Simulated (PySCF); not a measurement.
**Spinor energies of Db⁹⁵⁺ (dubnium, charge +95)**

Start: [Ne]. Calculated with PySCF 2.14 in an even-tempered Gaussian basis (16 s from 26 bohr⁻², ratio 2.6; 14 p from 33 bohr⁻², ratio 2.6; 6 d from 34 bohr⁻², ratio 2.8; 3 f from 690 bohr⁻², ratio 2.8): generalised Hartree-Fock with the X2C-1e Hamiltonian and a Gaussian nucleus; spin-orbit coupling (SO) screened by Boettger's factors.

```csv
spinor shell,electrons,"ε, screened SO (eV)",weight of nominal j (screened SO),"rms radius, screened SO (bohr)"
1s1/2,2,-172805.2,1.000,0.0122
2s1/2,2,-42448.5,1.000,0.0493
2p1/2,2,-41595.6,1.000,0.0406
2p3/2,4,-33828.0,1.000,0.0515
```

```
   quantity   screened SO
E (hartree)  -24970.72463
        M_J             0
       ⟨J²⟩         0.000
       ⟨L²⟩         0.191
       ⟨S²⟩         0.191
```

Breit and QED terms are absent; they matter most for the inner s and p1/2 levels.

Densities and radii are taken from the X2C orbitals without a picture-change correction, which distorts them close to the nucleus.
